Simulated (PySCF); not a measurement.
Spinor energies of Db¹⁰³⁺ (dubnium, charge +103)

Start: 1s2. Calculated with PySCF 2.14 in an even-tempered Gaussian basis (15 s from 53 bohr⁻², ratio 2.6; 13 p from 69 bohr⁻², ratio 2.6; 6 d from 71 bohr⁻², ratio 2.8; 3 f from 3000 bohr⁻², ratio 2.8): generalised Hartree-Fock with the X2C-1e Hamiltonian and a Gaussian nucleus; spin-orbit coupling (SO) screened by Boettger's factors.

```
spinor shell  electrons  ε, screened SO (eV)  weight of nominal j (screened SO)  rms radius, screened SO (bohr)
       1s1/2          2            -179154.8                              1.000                          0.0122
```

| quantity | screened SO |
| --- | --- |
| E (hartree) | -13267.54720 |
| M_J | 0 |
| ⟨J²⟩ | 0.000 |
| ⟨L²⟩ | 0.000 |
| ⟨S²⟩ | 0.000 |

Breit and QED terms are absent; they matter most for the inner s and p1/2 levels.

Densities and radii are taken from the X2C orbitals without a picture-change correction, which distorts them close to the nucleus.
